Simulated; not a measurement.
Results of a calculation; reference values are marked as such.
Ionisation of neutral curium, [Rn] 5f7 6d1 7s2, to Cm+, [Rn] 5f7 7s2, under several functionals. Scalar-relativistic Kohn-Sham, spin-unpolarised, spherical densities, point nucleus; a radial shooting solver on a logarithmic mesh with Libxc functionals.

LDA (Slater exchange, VWN5 correlation): E(Cm) (hartree) -31210.4167; Exc (hartree) -494.9269; IE (eV) 5.416; -e(HOMO) (eV) 2.177; <r> HOMO (bohr) 3.169; IE error (eV) -0.576
PW91: E(Cm) (hartree) -31228.0654; Exc (hartree) -512.3828; IE (eV) 5.257; -e(HOMO) (eV) 2.054; <r> HOMO (bohr) 3.203; IE error (eV) -0.735
revPBE: E(Cm) (hartree) -31226.2502; Exc (hartree) -510.5897; IE (eV) 5.138; -e(HOMO) (eV) 1.957; <r> HOMO (bohr) 3.216; IE error (eV) -0.855
exchange-only LDA: E(Cm) (hartree) -31200.1048; Exc (hartree) -484.5150; IE (eV) 4.362; -e(HOMO) (eV) 1.258; <r> HOMO (bohr) 3.331; IE error (eV) -1.631
PBEsol: E(Cm) (hartree) -31218.2412; Exc (hartree) -502.6477; IE (eV) 5.241; -e(HOMO) (eV) 2.032; <r> HOMO (bohr) 3.186; IE error (eV) -0.751
HCTH/407: E(Cm) (hartree) -31241.3712; Exc (hartree) -526.2739; IE (eV) 5.269; -e(HOMO) (eV) 2.087; <r> HOMO (bohr) 3.215; IE error (eV) -0.723

NIST Atomic Spectra Database: 5.992 eV (measured). Closest: LDA (Slater exchange, VWN5 correlation). The Delta-SCF values span 1.05 eV, the total energies 41.27 hartree. The highest occupied level is 6d. Spin polarisation and multiplet splitting are left out, so open shells lie too high by an amount that depends on their filling. Spin-orbit splitting is averaged out at the scalar-relativistic level.

Beside tabulated values, note that spin-unpolarised runs miss the spin-polarisation part of the exchange energy of open shells, and scalar-relativistic runs lack spin-orbit coupling.

Run times: 12 timed runs behind this needed 0.21 to 0.24 s of wall time each (median 0.23 s), on one thread (processor not recorded).
